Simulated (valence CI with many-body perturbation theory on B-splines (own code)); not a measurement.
**Bk33+: calculated level list**

Computed by valence CI with perturbative core correlation (CI+MBPT): four valence electrons over a frozen Dirac-Fock core [Kr] 4d10 4f14, a basis of 11 s, 11 p, 9 d, 7 f, 5 g, 2 h, 1 i functions for each j, with the one-electron correlation potential Σ1 (screened to all orders), the two-electron term Σ2, the three-electron term Σ3, Breit, model QED; selected single and double excitations, second order for the rest (own B-spline code, finite nucleus).

The last digits are not significant, and no measured levels were compared; by estimate large intervals hold to a few tenths of a per cent, small ones and those within an open d or f shell to about a per cent. The list stops below the first excitations out of the core.

Levels 1 to 7 of 7, with energies above the lowest level, (5s^2 5p1/2^2) J=0. "Leading %" is the weight of the configuration and term that name the level; weights of strongly mixed levels are sums over their largest components and can fall short. In the jj column 3d3/2^4 stands for four electrons in 3d with j = 3/2. Lifetimes count E1, E2, E3, M1 and M2 decay at the calculated energies, and are blank where another channel may lead or the interval is too uncertain; long ones can be off by a factor of two.

| No. | Configuration | Term | J | E (eV) | Leading % | Lifetime | Second component | Leading jj |
| --- | --- | --- | --- | --- | --- | --- | --- | --- |
| 1 | 5s²5p² | ³P | 0 | 0.00 | 69 |  | 31 % 5s²5p² ¹S | 5s^2 5p1/2^2 (100 %) |
| 2 | 5s²5p² | ³P | 1 | 97.24 | 100 | 179 ns |  | 5s^2 5p1/2 5p3/2 (100 %) |
| 3 | 5s²5p² | ¹D | 2 | 100.09 | 64 | 1.20 μs | 35 % 5s²5p² ³P | 5s^2 5p1/2 5p3/2 (100 %) |
| 4 | 5s5p³ | ³P° | 2 | 174.26 | 47 | 41.0 ps | 28 % 5s5p³ ⁵S° | 5s 5p1/2^2 5p3/2 (98 %) |
| 5 | 5s5p³ | ³D° | 1 | 183.70 | 33 | 1.80 ps | 28 % 5s5p³ ¹P° | 5s 5p1/2^2 5p3/2 (96 %) |
| 6 | 5s²5p² | ³P | 2 | 199.60 | 64 | 67.3 ns | 35 % 5s²5p² ¹D | 5s^2 5p3/2^2 (99 %) |
| 7 | 5s²5p² | ¹S | 0 | 205.81 | 68 | 59.6 ns | 31 % 5s²5p² ³P | 5s^2 5p3/2^2 (99 %) |

The ionisation energy to 5s²5p ²P°1/2 of the next ion comes out as 1199.6 eV (NIST: 1200 ± 60 eV (theoretical)). All 7 levels together are meant to be complete up to 214.77 eV.

The run behind this needed 1.7 min (wall time) on one thread of Arm Neoverse V1. The host was shared with other jobs.
